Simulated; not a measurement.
Reactions of `BCCOC`.

Computed with an electronic-structure code on PBE0-D4/def2-TZVP structures; ΔE is electronic, products minus reactants. CCSD(T)/CBS is the MP2 limit (def2-TZVPP, def2-QZVPP) plus CCSD(T) − MP2 in def2-TZVPP, frozen cores. This one scheme is used for every species. DFT in def2-TZVPP. No spin–orbit coupling; open shells (•) take unrestricted orbitals. Elements past krypton have def2 core potentials. For I outer-core shells are correlated without core-valence functions, which leaves a few kJ/mol of doubt a bond. Each species was taken in one conformer, which may not be the lowest. Close contacts that the SMILES don't draw, and that count in the energies: O···B 1.67 Å in `BC(O)CC`; Cl···B 2.37 Å in `BC(=O)CCl`; I···B 2.50 Å in `BCI`; O···B 1.66 Å in `BC(C)(C)O`.

| reaction | PBE0-D4 (kcal/mol) | CCSD/CBS(def2) (kcal/mol) | B2PLYP (kcal/mol) |
| --- | --- | --- | --- |
| `BCCOC` → `[CH2]` (triplet) + `BCCO` | 94.8 | 92.4 | 93.8 |
| `BCCOC` → `BC(O)CC` | -11.3 | -9.6 | -9.4 |
| `BCCOC` + `O=CCCl` → `BC(=O)CCl` + `CCOC` | -2.6 | 0.3 | -0.9 |
| `BCCOC` + `NC(=O)S` → `BNC(=O)S` + `CCOC` | -29.4 | -29.8 | -30.9 |
| `BCCOC` → `[BH2]`• + `[CH2]COC`• | 107.0 | 107.1 | 105.8 |
| `BCCOC` + HI → `BCI` + dimethyl ether | -3.5 | -2.9 | -3.3 |
| `BCCOC` → `CBOCC` | -57.1 | -57.4 | -58.1 |
| `BCCOC` → `BOC(C)C` | -47.5 | -48.9 | -49.0 |
| `BCCOC` → `BC(C)(C)O` | -15.6 | -13.7 | -13.4 |
| `BCCOC` + `C[SiH2]Cl` → `B[SiH](C)Cl` + `CCOC` | 5.6 | 6.4 | 6.7 |

Give the CCSD(T)/CBS values in the same order. (Estimate.)

Computed: 95.0, -11.1, -0.9, -30.3, 109.4, -4.5, -57.7, -49.4, -15.5, 6.3 kcal/mol.

Largest T1 diagnostic: 0.016, for `BNC(=O)S`.

Wall times of runs on species here (2 to 14 atoms): PBE0-D4/def2-TZVPP single point (19 runs), 0.35 to 14 s each; PBE0-D4/def2-TZVP vibrational analysis (18 runs), 1.7 s to 6.3 min each. They ran on 2 to 4 threads of various AMD EPYC, Arm Neoverse and Intel Xeon processors (where recorded). Some hosts were shared with other jobs. The program was a development build.
